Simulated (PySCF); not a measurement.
Stepwise substitution at one centre (In Br-N(CH3)2). Gas-phase values, no solvent. One relaxed conformer stands for each flexible species; it need not be the lowest. Strings in code marks are SMILES.

Level of theory: PySCF with M06-2X/def2-TZVP // B3LYP-D3(BJ)/def2-SVP. Excitations are Tamm–Dancoff values on a coarser integration grid. The basis has no diffuse functions, so Rydberg states are missing or too high.

```csv
species,brightest of the four lowest singlets (TDA) (eV),S1–T1 gap (TDA) (eV),S1 oscillator strength
0 of 3 Br replaced by N(CH3)2 (`[Br][In]([Br])[Br]`),4.91,0.30,0.000
1 of 3 Br replaced by N(CH3)2 (`C[N](C)[In]([Br])[Br]` (C–N–In–Br torsion 180°)),4.73,…,…
"2 of 3 Br replaced by N(CH3)2 (`C[N](C)[In]([Br])[N](C)C` (C–N–In–Br torsion 174°, Br–In–N–C torsion -11°))",4.71,…,0.020
3 of 3 Br replaced by N(CH3)2 (`C[N](C)[In]([N](C)C)[N](C)C`),4.75,0.50,0.033
```

What belongs in the gaps?


- 1 of 3 Br replaced by N(CH3)2 (`C[N](C)[In]([Br])[Br]` (C–N–In–Br torsion 180°)), S1–T1 gap (TDA) (eV): 0.40
- 1 of 3 Br replaced by N(CH3)2 (`C[N](C)[In]([Br])[Br]` (C–N–In–Br torsion 180°)), S1 oscillator strength: 0.006
- 2 of 3 Br replaced by N(CH3)2 (`C[N](C)[In]([Br])[N](C)C` (C–N–In–Br torsion 174°, Br–In–N–C torsion -11°)), S1–T1 gap (TDA) (eV): 0.46
